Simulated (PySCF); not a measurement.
4-methoxyphenylboronic acid, C7H9BO3.
SMILES with atom numbers: `[CH3:1][O:2][c:3]1[cH:4][cH:5][c:6]([B:7]([OH:8])[OH:9])[cH:10][cH:11]1` (hydrogens: H12, H13, H14 on C1; H15 on C4; H16 on C5; H17 on O8; H18 on O9; H19 on C10; H20 on C11)

Method used: PBE0-D3(BJ)/def2-SVP geometry optimisation, gas phase in PySCF 2.14.0.

Task: Give the optimised bond lengths and angles.

Result: 
| bond | length (Å) |
| --- | --- |
| C1–O2 | 1.400 |
| O2–C3 | 1.346 |
| C3–C4, C3–C11 | 1.402 |
| C4–C5 | 1.385 |
| C5–C6, C6–C10 | 1.403 |
| C6–B7 | 1.565 |
| B7–O8, B7–O9 | 1.364 |
| C10–C11 | 1.394 |
| C1–H12, C1–H13, C1–H14 | 1.102 |
| C4–H15, C11–H20 | 1.091 |
| C5–H16, C10–H19 | 1.094 |
| O8–H17, O9–H18 | 0.962 |

Bonds in one row agree within 0.01 Å and their mean is given. A selection of angles:
| angle | degrees |
| --- | --- |
| O2–C1–H12 | 111.8 |
| O2–C1–H14 | 106.7 |
| H12–C1–H13 | 108.7 |
| C1–O2–C3 | 118.8 |
| O2–C3–C4 | 116.4 |
| O2–C3–C11 | 124.1 |
| C4–C3–C11 | 119.5 |
| C3–C4–C5 | 120.1 |
| C3–C4–H15 | 118.2 |
| C5–C4–H15 | 121.7 |
| C4–C5–C6 | 121.8 |
| C4–C5–H16 | 119.5 |
| C6–C5–H16 | 118.7 |
| C5–C6–B7 | 120.3 |
| C5–C6–C10 | 116.9 |
| B7–C6–C10 | 122.8 |
| C6–B7–O8 | 123.8 |
| C6–B7–O9 | 118.5 |
| O8–B7–O9 | 117.7 |
| B7–O8–H17 | 113.3 |
| B7–O9–H18 | 111.3 |
| C11–C10–H19 | 117.2 |
| C10–C11–H20 | 119.7 |
| C3–C11–H20 | 121.1 |

Torsions: C1–O2–C3–C4 179° (antiperiplanar); C5–C6–B7–O8 -175° (antiperiplanar); H17–O8–B7–C6 2° (synperiplanar); H18–O9–B7–C6 -179° (antiperiplanar). The mirror-image conformer, all signs reversed, is as good.

Of the pairs four or more bonds apart, C1···H20 is among the closest relative to their van der Waals radii: 2.52 Å, 87 % of the sum of Bondi's values. B7 (three-coordinate boron) is planar (angles 123.8°, 118.5° and 117.7°, sum 360.0°, 0.00 Å off the plane of its three neighbours). The C–O distances run from 1.346 Å (O2–C3, drawn single) to 1.400 Å (C1–O2, drawn single), a spread of 0.054 Å. O2 (aryl ether oxygen) is bent (angle 118.8°). The C–C distances run from 1.385 Å (C4–C5, aromatic) to 1.408 Å (C5–C6, aromatic), a spread of 0.023 Å. The 6-membered ring C3–C4–C5–C6–C10–C11 has internal angles of 116.9° to 122.5°; it is planar, 0.00 Å rms from its mean plane, widest ring torsion 0°.

Point group: near Cs, missed by 0.33 Å at most; the miss may be what the optimiser left on a soft mode. Stationary, but not proved a minimum. The numbers are those of one conformer (C1–O2–C3–C4 179°, C6–B7–O8–H 2°, C6–B7–O9–H -179°).

Timing: the PBE0-D3(BJ)/def2-SVP geometry optimisation behind this (20 atoms in its input) took 2.9 min on one thread of Arm Neoverse V2, with a peak memory of 0.87 GiB. The host was shared with other jobs.
